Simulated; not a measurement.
Relaxation path of C3H10Al2 (intended: SMILES C[C](C)([AlH2])[AlH2]) (positions of C2 and Al5 exchanged). Level of theory: PBE0/def2-TZVP, restricted.

```xyz
15

C      0.2175    -0.1462     1.5407
C     -1.4210     1.3350    -0.3622
C     -0.4286    -1.4004    -0.5460
Al     1.6788     0.5877    -0.8728
Al    -0.0071    -0.0427     0.0278
H      1.0144    -0.8874     1.7661
H      0.5231     0.8359     1.9621
H     -0.7146    -0.4716     2.0512
H     -0.5929    -1.3310    -1.6432
H      0.3569    -2.1636    -0.3570
H     -1.3721    -1.7472    -0.0720
H      3.0096    -0.2866    -0.7593
H      1.6888     1.9572    -1.6942
H     -2.7442     0.9158    -1.1507
H     -1.2086     2.8452     0.1097
```
Charge 0, spin multiplicity 1.

Energy above the end point at the optimiser's evaluations (trial steps that it rejected included):

```csv
evaluation,kcal/mol
1,359.92
4,88.59
7,54.52
10,9.98
13,5.94
16,2.87
19,2.39
22,1.99
25,1.92
28,1.64
31,1.12
34,0.46
37,0.23
40,0.05
43,0.02
46,0.01
49,0.00
52,0.00
55,0.00
58,0.00
```

Distances along the way (Å):

```json
[
 {"evaluation": "1", "C1–C2": "2.92", "C2–C3": "2.92", "Al5–H14": "3.13", "Al5–H15": "3.13"},
 {"evaluation": "12", "C1–C2": "3.35", "C2–C3": "3.37", "Al5–H14": "2.62", "Al5–H15": "2.64"},
 {"evaluation": "23", "C1–C2": "3.39", "C2–C3": "3.38", "Al5–H14": "2.56", "Al5–H15": "2.57"},
 {"evaluation": "35", "C1–C2": "3.40", "C2–C3": "3.39", "Al5–H14": "2.49", "Al5–H15": "2.58"},
 {"evaluation": "46", "C1–C2": "3.39", "C2–C3": "3.39", "Al5–H14": "2.50", "Al5–H15": "2.49"},
 {"evaluation": "58", "C1–C2": "3.39", "C2–C3": "3.38", "Al5–H14": "2.50", "Al5–H15": "2.50"}
]
```

Outcome: it rearranges, SMILES [CH3][Al]([CH3])[CH2][AlH2]; minimum (C1). On the way the run lingered on a plateau 2.03 kcal/mol above its end. The intended structure (SMILES C[C](C)([AlH2])[AlH2]) lies 34.8 kcal/mol higher at this level.
